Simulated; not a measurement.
All-electron atom: At II in [Xe] 4f14 5d9 6s2 6p4 7s1 (not the ground configuration). Method: Dirac Kohn-Sham, PBE, spin-unpolarised, spherical densities, finite nucleus; open shells fill j = l - 1/2 first; Fermi nuclear charge, rms radius 5.5391 fm; computed with a radial shooting solver on a logarithmic mesh with Libxc functionals.

Unscreened Slater integrals over Kohn-Sham orbitals (hartree). Large and small components are both included. Empty in this configuration: 6d3/2.

\begin{tabular}{lr}
integral & value \\ \hline
F0(7s1/2,7s1/2) & 0.19195 \\
F0(7s1/2,6p3/2) & 0.23199 \\
G1(7s1/2,6p3/2) & 0.029632 \\
F0(7s1/2,6p1/2) & 0.23557 \\
G1(7s1/2,6p1/2) & 0.019531 \\
F0(7s1/2,6s1/2) & 0.23951 \\
G0(7s1/2,6s1/2) & 0.010908 \\
F0(7s1/2,6d3/2) & 0.20576 \\
G2(7s1/2,6d3/2) & 0.087679 \\
F0(6p3/2,6p3/2) & 0.37539 \\
F2(6p3/2,6p3/2) & 0.20451 \\
F0(6p3/2,6p1/2) & 0.39539 \\
G2(6p3/2,6p1/2) & 0.20757 \\
F0(6p3/2,6s1/2) & 0.41720 \\
G1(6p3/2,6s1/2) & 0.24798 \\
F0(6p3/2,6d3/2) & 0.27301 \\
F2(6p3/2,6d3/2) & 0.12176 \\
G1(6p3/2,6d3/2) & 0.12809 \\
G3(6p3/2,6d3/2) & 0.079452 \\
F0(6p1/2,6p1/2) & 0.42036 \\
F0(6p1/2,6s1/2) & 0.44844 \\
G1(6p1/2,6s1/2) & 0.30290 \\
F0(6p1/2,6d3/2) & 0.27903 \\
G1(6p1/2,6d3/2) & 0.10128 \\
F0(6s1/2,6s1/2) & 0.48485 \\
F0(6s1/2,6d3/2) & 0.28506 \\
G2(6s1/2,6d3/2) & 0.053008 \\
F0(6d3/2,6d3/2) & 0.22834 \\
F2(6d3/2,6d3/2) & 0.11950 \\
\end{tabular}

Run time: the calculation behind this needed 0.19 s of wall time on one thread (processor not recorded).
